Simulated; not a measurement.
Reactions of `CN=C(C)O`.

Isolated molecules relaxed with PBE0-D4/def2-TZVP; ΔE leaves out vibrations. CBS: MP2 limit from def2 TZ/QZ plus the TZ coupled-cluster correction, frozen cores. Double bonds are as drawn, so ΔE can hold a change between cis and trans. Functionals use def2-TZVPP. Elements past krypton have def2 core potentials. For Ti, Y outer-core shells are correlated without core-valence functions, which leaves a few kJ/mol of doubt a bond. Scalar relativity is left out up to krypton. One conformer a species, not always the lowest.

```json
{"reaction": "`C/N=C(\\C)O` + `[OH][Ti]([OH])([F])[F]` → `C[O][Ti]([OH])([F])[F]` + `C/N=C/O`", "ωB97M-V (eV)": "0.60", "PBE0-D4 (eV)": "0.56"}
{"reaction": "`C/N=C(\\C)O` + `CNCO` → `CN(C)CO` + `CC(=N)O`", "ωB97M-V (eV)": "-0.17", "PBE0-D4 (eV)": "-0.15"}
{"reaction": "`C/N=C(\\C)O` + `[NH2][Y]([NH2])[OH]` → `C[O][Y]([NH2])[NH2]` + `C/N=C/O`", "ωB97M-V (eV)": "0.75", "PBE0-D4 (eV)": "0.72"}
{"reaction": "`C/N=C(\\C)O` + `OB(F)O[SiH3]` → `COB(F)O[SiH3]` + `CC(=N)O`", "ωB97M-V (eV)": "0.20", "PBE0-D4 (eV)": "0.23"}
```

(1) Give the CCSD(T)/CBS values in the same order. (Best estimate.)

Largest T1 diagnostic: 0.023, for `[OH][Ti]([OH])([F])[F]`.

Answers

(1) The program gave: 0.57, -0.18, 0.75, 0.22 eV.

Wall times of runs on species here: PBE0-D4/def2-TZVP vibrational analysis (10 runs), 31 s to 7 min each. They ran on 2 to 4 threads of various AMD EPYC, Arm Neoverse and Intel Xeon processors (where recorded), plus one NVIDIA H100 GPU for one of the runs. Some shared hosts and GPUs; development build.
